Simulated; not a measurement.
Correlation energies from several functionals, in hartree. Species: Cd [Kr] 4d10 5s2; Sn4+ [Kr] 4d10; Mt4+ [Rn] 5f14 6d5; Zn2+ [Ar] 3d10. Calculated with a radial shooting solver on a logarithmic mesh with Libxc functionals: non-relativistic Kohn-Sham, r2SCAN, spin-polarised, spherical densities, point nucleus; meta-GGA in the generalised Kohn-Sham scheme. Every spin shell is full or empty, so the densities are truly spherical. Functionals are evaluated on that one density, not self-consistently.

PW92: Cd -4.5516; Sn4+ -4.5815; Mt4+ -11.601; Zn2+ -2.5745
PZ: Cd -4.5497; Sn4+ -4.5796; Mt4+ -11.612; Zn2+ -2.5700
Wigner: Cd -2.5602; Sn4+ -2.4911; Mt4+ -5.6427; Zn2+ -1.5016
PBE: Cd -2.5361; Sn4+ -2.5500; Mt4+ -7.0181; Zn2+ -1.3621
LYP: Cd -2.4248; Sn4+ -2.4020; Mt4+ -5.9021; Zn2+ -1.3729
P86: Cd -2.8766; Sn4+ -2.8820; Mt4+ -7.8370; Zn2+ -1.5402
PW91: Cd -2.7390; Sn4+ -2.7579; Mt4+ -7.5052; Zn2+ -1.4793
AM05: Cd -4.2360; Sn4+ -4.2736; Mt4+ -11.014; Zn2+ -2.3738
TPSS: Cd -2.5390; Sn4+ -2.5519; Mt4+ -7.0106; Zn2+ -1.3651
revTPSS: Cd -2.5715; Sn4+ -2.5783; Mt4+ -7.0543; Zn2+ -1.3849
r2SCAN: Cd -2.5530; Sn4+ -2.5303; Mt4+ -7.0492; Zn2+ -1.3718
B95: Cd -3.0781; Sn4+ -3.1246; Mt4+ -8.8038; Zn2+ -1.6326
Tao-Mo: Cd -2.4489; Sn4+ -2.4649; Mt4+ -6.8955; Zn2+ -1.2995

Timing: 4 timed runs behind this took 0.18 to 0.34 s of wall time each, on one thread (processor not recorded).
